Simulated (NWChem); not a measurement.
|  | SMILES | formula | geometry optimised at |
|---|---|---|---|
| A | [Cl][HfH2][Cl] | HfH2Cl2 | PBE0/def2-SVP |
| B | F[As](F)F | AsF3 | PBE0/def2-SVP |
| C | [F][Ga]([F])[F] | GaF3 | PBE0/def2-SVP |
| D | [F][Sb]([F])[F] | SbF3 | PBE0/def2-SVP |

Task: Rank by lowest singlet excitation energy, lowest first, as NWChem gives it at PBE/def2-SVPD, TDA; def2 core potentials past Kr.

Result: A (4.12 eV), C (6.35 eV), D (6.68 eV), B (7.54 eV)
